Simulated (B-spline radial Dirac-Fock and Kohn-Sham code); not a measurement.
# Core-hole lifetimes of Cm⁵⁺

System: curium as Cm⁵⁺, [Rn] 5f5, inside a Watson sphere of charge -5 and radius 2.7 Å (a model of the Madelung potential; inside it an electron's potential energy is raised by 26.7 eV).

The run's input, task.json:

```json
{"items": [{
  "Z": 96,
  "q": 5,
  "cfg": [[1, 0, 2], [2, 0, 2], [2, 1, 6], [3, 0, 2], [3, 1, 6], [3, 2, 10], [4, 0, 2], [4, 1, 6], [4, 2, 10], [4, 3, 14], [5, 0, 2], [5, 1, 6], [5, 2, 10], [5, 3, 5], [6, 0, 2], [6, 1, 6]],
  "A": 247,
  "rrms": 5.8153,
  "watson": [-5, 2.7],
  "do": ["binding", "quiet", "decay"],
  "holes": ["K", "L1", "L2", "L3", "M1", "M2", "M3", "M4", "M5", "N1", "N2", "N3", "N4", "N5", "N6", "N7"]
}]}
```

Run with: `python xray_run.py task.json out`

The computed values come from a B-spline atomic structure program: a relativistic independent-particle model: LDA orbitals of the hole state, radiative multipoles to third order, Auger rates from the Coulomb interaction with a continuum orbital, Dirac-Fock energies.

Partial widths are in eV. Coster-Kronig decay leaves a hole in the same principal shell; its rates are the weakest part of the model, often 1.5 to 2.5 times too large and more for N holes. Holes without an open Auger channel, or with an unreliable SCF state, are not listed.

```csv
hole,radiative,Auger,Coster-Kronig,total,fluorescence yield,lifetime (fs)
K (1s),108,2.22,0,110,0.980,0.00599
L1 (2s),3.06,2.31,11.5,16.9,?,?
L2 (2p1/2),5.24,3.14,2.53,10.9,0.480,0.0603
L3 (2p3/2),4.37,4.82,0,9.19,0.475,0.0716
M1 (3s),0.152,1.75,18.1,20.0,0.00757,0.0329
M2 (3p1/2),0.162,1.86,13.4,15.4,0.0105,0.0427
M3 (3p3/2),0.182,2.68,8.58,11.4,0.0159,0.0576
M4 (3d3/2),0.239,3.66,0.329,4.23,0.0566,0.156
M5 (3d5/2),0.220,3.93,0,4.15,0.0530,0.158
N1 (4s),0.00962,0.512,11.1,11.6,0.000826,0.0565
N2 (4p1/2),0.0116,0.556,11.1,11.6,0.000996,0.0565
N3 (4p3/2),0.00813,0.637,8.23,8.88,0.000916,0.0741
N4 (4d3/2),0.00537,0.753,5.11,5.87,0.000915,0.112
N5 (4d5/2),0.00411,0.862,5.57,6.44,0.000638,0.102
N6 (4f5/2),0.000187,0.395,0,0.396,0.000473,1.66
N7 (4f7/2),0.000168,0.492,0,0.493,0.000341,1.34
```

Problem. What are the fluorescence yield and the lifetime of the L1 (2s) hole?

Solution. The yield is the radiative width over the total, 0.182, and the lifetime is ħ/Γ = 0.0390 fs.
